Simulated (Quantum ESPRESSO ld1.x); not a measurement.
Values are calculated unless marked as measured or tabulated.
The mean radii <r> (bohr) of the occupied orbitals of an atom or ion are listed with their occupations. Level of theory: Dirac Kohn-Sham, relativistic LDA (MacDonald-Vosko exchange, VWN5 correlation), spin-unpolarised, spherical densities, point nucleus (ld1.x of Quantum ESPRESSO 7.5).

| orbital | occ. | <r> |
|---|---|---|
| 1s1/2 | 2 | 0.01184 |
| 2s1/2 | 2 | 0.04878 |
| 2p1/2 | 2 | 0.03898 |
| 2p3/2 | 4 | 0.05045 |
| 3s1/2 | 2 | 0.1273 |
| 3p1/2 | 2 | 0.1189 |
| 3p3/2 | 4 | 0.1391 |
| 3d3/2 | 4 | 0.1191 |
| 3d5/2 | 6 | 0.1249 |
| 4s1/2 | 2 | 0.2677 |
| 4p1/2 | 2 | 0.2637 |
| 4p3/2 | 4 | 0.2980 |
| 4d3/2 | 4 | 0.2877 |
| 4d5/2 | 6 | 0.2969 |
| 4f5/2 | 6 | 0.2718 |
| 4f7/2 | 3 | 0.2760 |

Name the element and its charge. Open shells, if any, fill j = l - 1/2 first.

Answer. Z = 101, mendelevium, charge +46: Md46+ in [Kr] 4d10 4f9. The 1s radius gives Z: for a bare nucleus <r> = (2 gamma + 1)/(2Z) with gamma = sqrt(1 - (Z/c)^2), 0.01164 bohr for Z = 101, and screening makes it slightly larger (0.01184 here). The occupations add up to 55, and the charge is Z minus that.

The run behind this took 0.74 s of wall time on one thread of Intel Xeon at 2.6 GHz. The host was shared, so the time is rough.
